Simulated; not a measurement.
All-electron atom: Th86+ in [He] 2s2.

Method: scalar-relativistic Kohn-Sham, r2SCAN, spin-polarised, spherical densities, finite nucleus; meta-GGA in the generalised Kohn-Sham scheme; Fermi nuclear charge, rms radius 5.7848 fm; computed with a radial shooting solver on a logarithmic mesh with Libxc functionals.

Energy parts (hartree):
total: -11434.2533
kinetic: 14876.5936
electron-nucleus: -26479.6799
Hartree: 258.8236
exchange-correlation: -89.9905

Orbitals (lengths in bohr, moments of r in powers of bohr; r(max) is where P^2 peaks):
orbital  occ.  eigenvalue (hartree)      <r>    r(max)  <1/r>
1s          2             -4478.012  0.01405  0.008438  118.2
2s          2             -1125.391  0.05717   0.04884  28.93

The highest occupied level is 2s at -30623 eV. Summed over all electrons, <r^2> = 0.008303 bohr^2, which gives a Langevin (diamagnetic) susceptibility term of -0.00658 x 10^-6 cm^3/mol. The density falls to 0.001 e/bohr^3 at r = 0.23 bohr.

Cost: the calculation behind this took 0.03 s of wall time on one thread (processor not recorded).
